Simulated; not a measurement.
Predict a relaxed structure of CoCl(CO)4 (CoC4ClO4), charge 0, singlet, at r2SCAN-D4/def2-SVP.


```xyz
10

Co    0.009   -0.072   -0.041
Cl    0.230   -2.040   -1.168
C    -0.160    1.441    0.824
O    -0.270    2.430    1.390
C    -1.477    0.147   -1.055
O    -2.401    0.223   -1.723
C     1.628    0.321   -0.752
O     2.649    0.507   -1.231
C    -0.080   -1.120    1.433
O    -0.129   -1.837    2.323
```
Point group C3v (tolerance 0.1 Å). The metal has 5 neighbours: Cl 2.28 Å, C 1.75 Å, C 1.81 Å, C 1.81 Å, C 1.81 Å. This is one stationary point.

Time and hardware: the r2SCAN-D4/def2-SVP relaxation behind this (10 atoms in its input) took 21 s on 4 threads of Arm Neoverse V1. The host was shared, so the time is rough. The program was a development build.
